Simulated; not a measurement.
Minus the highest occupied eigenvalue as an estimate of the ionisation energy, W60+ to W73+. The LB94 potential has the -1/r tail that LDA and GGA lack but no energy functional. Calculated with a radial shooting solver on a logarithmic mesh with Libxc functionals: Dirac Kohn-Sham, LB94 model potential, spin-unpolarised, spherical densities, finite nucleus; open shells fill j = l - 1/2 first; Fermi nuclear charge, rms radius 5.3658 fm.

| species | configuration | HOMO | -e(HOMO) (eV) | <r> (bohr) | IE, NIST (eV) | kind |
|---|---|---|---|---|---|---|
| W60+ | [Ne] 3s2 3p2 | 3p1/2 | 6600.5 | 0.173 | 6596 | semi-emp. |
| W61+ | [Ne] 3s2 3p1 | 3p1/2 | 6737.1 | 0.172 | 6735 | semi-emp. |
| W62+ | [Ne] 3s2 | 3s1/2 | 7026.3 | 0.183 | 7000 | semi-emp. |
| W63+ | [Ne] 3s1 | 3s1/2 | 7155.7 | 0.182 | 7130 | semi-emp. |
| W64+ | [Ne] | 2p3/2 | 15574.3 | 0.0701 | 15566 | semi-emp. |
| W65+ | [He] 2s2 2p5 | 2p3/2 | 15911.5 | 0.0697 | 15896 | semi-emp. |
| W66+ | [He] 2s2 2p4 | 2p3/2 | 16250.9 | 0.0693 | 16252 | semi-emp. |
| W67+ | [He] 2s2 2p3 | 2p3/2 | 16592.4 | 0.0688 | 16588 | semi-emp. |
| W68+ | [He] 2s2 2p2 | 2p1/2 | 18424.5 | 0.0610 | 18476 | semi-emp. |
| W69+ | [He] 2s2 2p1 | 2p1/2 | 18809.5 | 0.0606 | 18872 | semi-emp. |
| W70+ | [He] 2s2 | 2s1/2 | 19380.6 | 0.0736 | 19362 | semi-emp. |
| W71+ | [He] 2s1 | 2s1/2 | 19693.0 | 0.0733 | 19686.7 | theory |
| W72+ | [He] | 1s1/2 | 79295 | 0.0182 | 79181.9 | theory |
| W73+ | 1s1 | 1s1/2 | 80539 | 0.0182 | 80755.9 | theory |

Reference values: NIST Atomic Spectra Database (exp. = measured, semi-emp. = semi-empirical, theory = theoretical value adopted there). Spin polarisation and multiplet splitting are left out.

Beside tabulated values, note that spin-unpolarised runs miss the spin-polarisation part of the exchange energy of open shells.

Cost: 14 timed runs behind this needed 0.01 to 0.05 s of wall time each (median 0.04 s), on one thread (processor not recorded).
